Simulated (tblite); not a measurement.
Species: C₇H₁₅GaO.
Atom-mapped SMILES: `[CH2:1]1[CH2:2][CH2:3][O+:4]([GaH2-:5][CH:6]2[CH2:7][CH2:8]2)[CH2:9]1` (hydrogens: H10, H11 on C1; H12, H13 on C2; H14, H15 on C3; H16, H17 on Ga5; H18 on C6; H19, H20 on C7; H21, H22 on C8; H23, H24 on C9)

Computed with GFN2-xTB (tblite), gas phase: L-BFGS steps from a force-field or distance-geometry start until the largest atomic force falls under 0.01 eV/Å.

Geometry at step 86:
```
atom  x, y, z in Å
C1     -2.9636   -0.3168    0.4685
C2     -2.2372   -1.2349   -0.5332
C3     -1.0427   -0.3831   -0.9840
O4     -0.7586    0.4687    0.1177
Ga5     1.0512    1.0257    1.0569
C6      2.3993   -0.2860    0.3556
C7      2.5023   -0.4128   -1.1499
C8      3.5740    0.2968   -0.3997
C9     -2.0181    0.8912    0.6314
H10    -3.9399    0.0069    0.1025
H11    -3.1031   -0.8307    1.4198
H12    -2.8640   -1.5219   -1.3810
H13    -1.8801   -2.1460   -0.0407
H14    -0.1456   -0.9695   -1.1874
H15    -1.3047    0.2290   -1.8628
H16     1.1132    2.4731    0.4475
H17     0.4648    0.9542    2.5163
H18     2.6385   -1.2058    0.8945
H19     2.7155   -1.3802   -1.5867
H20     1.8520    0.2033   -1.7649
H21     4.5476   -0.1649   -0.3069
H22     3.6149    1.3749   -0.5212
H23    -2.3768    1.7666    0.0670
H24    -1.8507    1.1820    1.6710
```

Q: What forces act on the atoms?

A: 
```tsv
atom	Fx (eV/Å)	Fy (eV/Å)	Fz (eV/Å)
C1	0.020	0.060	0.029
C2	0.081	0.003	-0.037
C3	-0.023	-0.038	-0.032
O4	-0.152	-0.049	-0.071
Ga5	-0.004	0.073	0.031
C6	-0.016	0.008	-0.045
C7	0.012	0.000	-0.015
C8	-0.014	0.001	-0.012
C9	-0.031	-0.040	0.000
H10	0.109	-0.062	0.025
H11	-0.021	0.068	-0.045
H12	0.076	0.057	0.149
H13	-0.088	0.184	-0.066
H14	-0.034	0.039	-0.051
H15	0.041	-0.089	0.112
H16	-0.011	-0.052	0.018
H17	0.007	-0.015	-0.043
H18	0.002	0.023	-0.042
H19	0.047	0.001	0.017
H20	0.012	0.004	0.004
H21	-0.022	-0.043	0.000
H22	0.008	0.007	0.056
H23	0.043	-0.166	0.019
H24	-0.043	0.028	0.000
```

The largest, 0.21 eV/Å, acts on H13; the rms over all components is 0.057 eV/Å. The forces sum to zero within rounding, as they must for an isolated molecule in no field.

Q: Give the force on H13 in Eh/bohr and in nN.

A: 0.214 eV/Å ÷ 51.422 = 0.00417 Eh/bohr, and 0.214 eV/Å × 1.602 = 0.34 nN.

Q: How far is this geometry from the end of the optimisation?

A: 0.083 eV above it, and 0.596 Å rms away after alignment. The bonds farthest from their final lengths, with half the difference of the two atoms' forces along the bond (positive lengthens):

```json
{"bond": "O4–Ga5", "now (Å)": "2.114", "final (Å)": "2.125", "force along bond (eV/Å)": "+0.10"}
{"bond": "Ga5–H16", "now (Å)": "1.572", "final (Å)": "1.562", "force along bond (eV/Å)": "-0.06"}
{"bond": "C2–C3", "now (Å)": "1.535", "final (Å)": "1.526", "force along bond (eV/Å)": "-0.05"}
{"bond": "C2–H12", "now (Å)": "1.093", "final (Å)": "1.087", "force along bond (eV/Å)": "-0.08"}
{"bond": "C2–H13", "now (Å)": "1.096", "final (Å)": "1.091", "force along bond (eV/Å)": "-0.11"}
{"bond": "C1–C9", "now (Å)": "1.543", "final (Å)": "1.538", "force along bond (eV/Å)": "-0.06"}
```

The angle farthest from its final value is C3–O4–Ga5, 132.3° against 121.5°.

Of the 2 listed bonds off by 0.010 Å or more, this force points towards the final length in 2.

The cost below is that of the whole relaxation. The run took 1.7 s of wall time on Arm Neoverse V2, one thread, no GPU, on a shared host.
